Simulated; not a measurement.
A set of 12 reactions (ligand exchange), with CCSD(T)/CBS values in kJ/mol:

```csv
reaction,ΔE
`C[SiH2][AlH][O][SiH3]` + `[NH2][Cd][OH]` → `[NH2][Cd][O][SiH3]` + `C[SiH2][AlH][OH]`,-0.6
`[CH3][Al]([OH])[OH]` + `O=C/C=C\O` → `[CH3][Al-]1([OH])[O]C=CC=[O+]1` + H₂O,-117.5
`C=[CH][SnH2][Br]` + H–F → `[F][SnH2][Br]` + `C=C`,-60.1
`C[SiH2]B1N[SiH2]1` + H₂Te → `[TeH]B1N[SiH2]1` + `C[SiH3]`,-62.5
`[SiH3]I` + `OC[TeH]` → `[SiH3]OC[TeH]` + HI,0.2
`N=C[CH2][GaH][NH2]` + `O[SiH2]O` → `[NH2][GaH][O][SiH2]O` + `CC=N`,-86.6
`C[SiH2]C#N` + `N[SiH3]` → `N#C[SiH2]N[SiH3]` + CH₄,-65.7
`CB(C)N` + HCl → `CB(N)Cl` + CH₄,-97.4
`[OH][In]([F])[CH2]F` + H–F → `[OH][In]([F])[F]` + `CF`,-69.9
`F[SiH2]BC[SiH3]` + `C=N` → `C=NBC[SiH3]` + `F[SiH3]`,-123.6
`C=C[SiH2]O` + `N[SiH2][AlH2]` → `O[SiH2]N[SiH2][AlH2]` + `C=C`,-73.9
`[GeH3][Se][GeH3]` + `OC(O)O` → `OC(O)[O][GeH3]` + `[GeH3][SeH]`,37.5
```

Isolated molecules relaxed with PBE0-D4/def2-TZVP; ΔE leaves out vibrations. CCSD(T)/CBS adds triple-zeta CCSD(T) − MP2 to the extrapolated MP2 energy (def2 sets, frozen cores). This one scheme is used for every species. Functionals use def2-TZVPP. Elements past krypton have def2 core potentials. For Br, Cd, Ga, Ge, I, In, Se, Sn, Te outer-core shells are correlated without core-valence functions, which leaves a few kJ/mol of doubt a bond. Scalar relativity is left out up to krypton. One conformer a species, not always the lowest.

Task: Give the mean, mean absolute and largest difference (level minus CCSD(T)/CBS, kJ/mol) for: PBE-D4, PBE0-D4, ωB97X-V, ωB97M-V, r2SCAN, PBE0, HF/def2-TZVPP, MP2/def2-TZVPP, CCSD(T)/def2-TZVPP, HF/def2-QZVPP, MP2/def2-QZVPP, HF/CBS(def2), MP2/CBS(def2), CCSD/CBS(def2). (Best estimate.)

Result: the program gave:
| level | mean | mean absolute | largest |
| --- | --- | --- | --- |
| PBE-D4 | 4.5 | 7.0 | 15.6 |
| PBE0-D4 | 2.9 | 4.2 | 8.3 |
| ωB97X-V | -2.2 | 4.7 | -14.1 |
| ωB97M-V | -1.5 | 3.5 | -9.7 |
| r2SCAN | -2.0 | 5.2 | -17.8 |
| PBE0 | 3.4 | 6.3 | 12.1 |
| HF/def2-TZVPP | -10.9 | 11.1 | -29.2 |
| MP2/def2-TZVPP | -1.5 | 4.6 | 10.1 |
| CCSD(T)/def2-TZVPP | -0.9 | 2.8 | -7.4 |
| HF/def2-QZVPP | -11.8 | 12.1 | -31.9 |
| MP2/def2-QZVPP | -1.3 | 3.7 | -11.5 |
| HF/CBS(def2) | -12.0 | 12.2 | -32.3 |
| MP2/CBS(def2) | -0.5 | 4.4 | -12.8 |
| CCSD/CBS(def2) | -0.7 | 1.1 | -3.2 |

The largest T1 diagnostic in the set is 0.018, for `O=C/C=C\O` (customary mark 0.02).

CCSD(T)/CBS is a level of theory with its own doubt, and the functionals carry their triple-zeta basis error, so these figures describe this set and don't rank the functionals.

Wall-clock times of runs on species here (2 to 15 atoms): PBE-D4/def2-TZVPP single point (45 runs), 0.2 to 14 s each on 2 to 4 threads, plus one NVIDIA H100 GPU for one of the runs; wB97X-V/def2-TZVPP single point (45 runs), 0.4 to 16 s each on 2 to 4 threads, plus one NVIDIA H100 GPU for one of the runs; PBE0-D4/def2-TZVP relaxation (45 runs), 0.65 s to 3.1 min each on 2 to 4 threads, plus one NVIDIA H100 GPU for one of the runs; PBE0-D4/def2-TZVP vibrational analysis (36 runs), 0.8 s to 4 min each on 2 to 4 threads, plus one NVIDIA H100 GPU for one of the runs. They ran on various AMD EPYC, Arm Neoverse and Intel Xeon processors (where recorded). Some hosts and some GPUs were shared, and the program was a development build.
